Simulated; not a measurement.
Charge is removed step by step from the 6s1/2 level of Pa3+, starting from [Rn] 5f2. Method: Dirac Kohn-Sham, PBE, spin-unpolarised, spherical densities, finite nucleus; open shells fill j = l - 1/2 first; Fermi nuclear charge, rms radius 5.6995 fm; computed with a radial shooting solver on a logarithmic mesh with Libxc functionals.

removed (e)	E - E(0) (eV)	eigenvalue (eV)	E minus straight line (eV)
0	0.000	-67.388	0.000
0.125	8.525	-69.007	-0.720
0.25	17.252	-70.637	-1.238
0.375	26.184	-72.279	-1.550
0.5	35.322	-73.932	-1.657
0.625	44.668	-75.594	-1.557
0.75	54.221	-77.267	-1.248
0.875	63.985	-78.950	-0.729
1	73.959	-80.642	0.000

Removing the whole electron costs 73.959 eV by Delta-SCF, against 67.388 eV from minus the eigenvalue at the starting occupation. Slater's transition state (half an electron removed) gives 73.932 eV. Integrating minus the eigenvalue over the occupation (Janak's theorem) gives 73.959 eV. The mean slope of the eigenvalue, de/dn, is 13.3 eV per electron.

Timing: 9 timed runs behind this took 0.2 to 0.21 s of wall time each (median 0.21 s), on one thread (processor not recorded).
